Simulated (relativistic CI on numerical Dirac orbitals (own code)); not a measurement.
Sensitivity of the levels of Pa61+ to α and to the nuclear radius

These numbers are calculated, not measured: Dirac-Coulomb-Breit CI, separate exchange-only KLI orbitals for each configuration, derivatives by finite differences, unscaled Slater integrals, QED left out (own radial code, finite nucleus).

Configurations in the expansion (outside the closed core [Ar] 3d10): 4s², 4s4p, 4p², 4s4d, 4s4f, 4d², 4p4d, 4f². Levels of other configurations are missing.

With x = (α/α₀)² − 1 an excitation energy changes as ω = ω₀ + qx; K = 2q/ω₀ is the relative enhancement. Terms are leading LS components, so labels can repeat. The field-shift factor is F = δν/δ⟨r²⟩ for the transition from the lowest level.

Lowest level 4s² ¹S0.

| Level | ω₀ (cm⁻¹) | q (cm⁻¹) | K | F (GHz/fm²) |
| --- | --- | --- | --- | --- |
| 4s4p ³P°0 | 1054016 | 298100 | 0.566 | -11700 |
| 4s4p ³P°1 | 1142018 | 318900 | 0.558 | -11800 |
| 4p² ³P0 | 2396262 | 641300 | 0.535 | -23500 |
| 4s4p ³P°2 | 3486500 | 3.64e+06 | 2.09 | -13200 |
| 4s4p ¹P°1 | 3676217 | 3.636e+06 | 1.98 | -13200 |
| 4p² ³P1 | 4753868 | 3.962e+06 | 1.67 | -25100 |
| 4p² ¹D2 | 4767217 | 3.952e+06 | 1.66 | -24500 |
| 4s4d ³D1 | 5271329 | 3.758e+06 | 1.43 | -13200 |
| 4s4d ³D2 | 5328860 | 3.785e+06 | 1.42 | -13500 |
| 4s4d ³D3 | 5768282 | 4.28e+06 | 1.48 | -13100 |
| 4s4d ¹D2 | 5865304 | 4.296e+06 | 1.46 | -13500 |
| 4p4d ³F°2 | 6377653 | 4.071e+06 | 1.28 | -25000 |
| 4p4d ³D°1 | 6579364 | 4.09e+06 | 1.24 | -25000 |

At this charge energies of transitions that change n are usually good to better than 1 %, and those within a shell (Δn = 0) to a few per cent.
